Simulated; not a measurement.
The structure below was handed to an optimiser as a first guess. Ti(OH)4, ligands placed rigidly round Ti1: square pyramidal cap.

```xyz
9

Ti    -0.0090     0.1011     0.7539
O      1.5528     0.1011     0.0257
H      2.4454     0.4363     0.1249
O     -0.0090     1.6664     0.0240
H     -0.4015     1.9580    -0.8043
O     -1.5872     0.1011     0.0180
H     -1.8849    -0.5590    -0.6161
O     -0.0090    -1.4760     0.0185
H     -0.0977    -2.3289     0.4553
```
Charge 0, spin multiplicity 3.

Task: Does this structure survive relaxation with PBE0/def2-TZVP, unrestricted as run, and what comes out?

Result: After 25 energy evaluations the energy has fallen by 3.83 eV and the intended bonds are there, in a shape that is four-coordinate with largest angles of 125° and 115°. The end point (C1): first-order saddle, 87i cm⁻¹. The lowest imaginary mode moves mainly H9, H7.
Displaced along the imaginary mode, the structure relaxes by a further 0.001 eV and now the bonds are those of the previous point, in a shape that is four-coordinate with largest angles of 124° and 115° (now against before: sorted bond angles differing by up to 12°). The end point (C1): minimum.

Final geometry:
```xyz
9

Ti    -0.2428    -0.2947     0.0207
O      1.3077     0.5612    -0.9499
H      2.1548     0.5747    -0.4898
O      0.3965     1.4756     0.7474
H      0.2106     2.2503     0.2039
O     -1.8291    -0.1267    -0.8257
H     -2.6822    -0.4078    -1.1432
O      0.2387    -1.7364     0.9833
H      0.5536    -2.3543     1.6357
```

At the end point <S²> = 2.01. The multiplicity was held at 3 and other spin states were not computed. Ti(OH)4 is a d⁰ Ti(IV) compound with a closed-shell singlet ground state, so this triplet is an excited state (oxygen-to-titanium charge transfer), and the distorted shape is that of the triplet, not of the near-tetrahedral ground state. Bonds are judged by distance (1.2 times the sum of covalent radii, 1.32 for bridging hydrogen, 1.5 where pieces are held stiffly; atoms across a flat four-ring of two O, N, S or halogen bridges, and doubly bridged s-block atoms, are not joined).
